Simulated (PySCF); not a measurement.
## Group charges in `CC[SiH2]P([SiH3])[SiH2]F`

Compound: C2H12FPSi3.
SMILES with atom numbers: `[CH3:1][CH2:2][SiH2:3][P:4]([SiH3:5])[SiH2:6][F:7]` (hydrogens: H8, H9, H10 on C1; H11, H12 on C2; H13, H14 on Si3; H15, H16, H17 on Si5; H18, H19 on Si6)

Cartesian coordinates in Å at the GFN2-xTB level; atoms count from 1:
```
atom  x, y, z in Å
C1     3.1523   -0.6557    0.4788
C2     1.6936   -0.5725    0.9093
Si3    0.6849    0.6498   -0.1384
P4    -1.4144    0.6745    0.6422
Si5   -2.4635    1.9094   -0.8766
Si6   -2.1554   -1.3329    0.0694
F7    -1.3344   -2.4172    0.9306
H8     3.6320    0.3170    0.5566
H9     3.2293   -0.9864   -0.5540
H10    3.7011   -1.3585    1.1033
H11    1.2436   -1.5659    0.8546
H12    1.6431   -0.2731    1.9584
H13    1.1784    2.0252   -0.0004
H14    0.7430    0.2843   -1.5642
H15   -2.1962    1.4866   -2.2543
H16   -3.8954    1.7919   -0.6102
H17   -2.0017    3.2816   -0.6903
H18   -1.9092   -1.7572   -1.3045
H19   -3.5408   -1.4914    0.4821
```

Atomic charges (e) from the PBE0/pcSseg-1 density (PySCF):

```
atom  Mulliken      IAO  Hirshfeld  ESP-fitted
  C1   -0.2858  -0.4106    -0.1147     -0.3463
  C2   -0.5720  -0.5212    -0.1512     +0.0185
 Si3   +0.4863  +0.5779    +0.2868     +0.4174
  P4   -0.6009  -0.3647    -0.1214     -0.4983
 Si5   +0.3134  +0.4179    +0.2556     +0.3666
 Si6   +0.8034  +0.9149    +0.3608     +0.6361
  F7   -0.4311  -0.5406    -0.2023     -0.3114
  H8   +0.1170  +0.1378    +0.0395     +0.0818
  H9   +0.1163  +0.1388    +0.0397     +0.0860
 H10   +0.1254  +0.1466    +0.0446     +0.0992
 H11   +0.1665  +0.1567    +0.0382     +0.0472
 H12   +0.1536  +0.1527    +0.0418     +0.0309
 H13   -0.0391  -0.1062    -0.0753     -0.0831
 H14   -0.0433  -0.1227    -0.0801     -0.1166
 H15   -0.0486  -0.1157    -0.0758     -0.1029
 H16   -0.0464  -0.0971    -0.0699     -0.0691
 H17   -0.0379  -0.0912    -0.0664     -0.0535
 H18   -0.0969  -0.1452    -0.0776     -0.1179
 H19   -0.0798  -0.1279    -0.0721     -0.0844
```

Q: Cut each of the bonds C1–C2, C2–Si3, P4–Si3, Si5–P4 and Si6–P4 in turn and sum the charges on the side of the atom named first.

A: In e; the other side holds the opposite charge:

```
bond cut    piece  atoms  Mulliken     IAO  Hirshfeld  ESP-fitted
   C1–C2      CH3      4    +0.073  +0.013     +0.009      -0.079
  C2–Si3     C2H5      7    -0.179  -0.199     -0.062      +0.017
  P4–Si3  Si2PFH5      9    -0.225  -0.150     -0.069      -0.235
  Si5–P4     SiH3      4    +0.181  +0.114     +0.043      +0.141
  Si6–P4    SiFH2      4    +0.196  +0.101     +0.009      +0.122
```

Extremes among these pieces. Mulliken: lowest Si2PFH5 at P4, highest SiFH2 at Si6; IAO: lowest C2H5 at C2, highest SiH3 at Si5; Hirshfeld: lowest Si2PFH5 at P4, highest SiH3 at Si5; ESP-fitted: lowest Si2PFH5 at P4, highest SiH3 at Si5.

Q: Do the schemes agree better on the pieces than on the single atoms at the cuts?

A: The spread between schemes averages 0.172 e for the pieces and 0.416 e for the atoms named first; it is smaller for the piece at 5 of the 5 cuts. On average they agree better on the pieces. The sign differs between schemes (beyond ±0.03 e) for CH3 at C1.

One conformer (not necessarily the lowest) at the GFN2-xTB geometry, without solvent, vibrations or thermal averaging.

Timing: the PBE0/pcSseg-1 NMR shielding run behind this (19 atoms in its input) took 69 s on one thread of Arm Neoverse N1, with a peak memory of 1 GiB. The host was shared with other jobs.
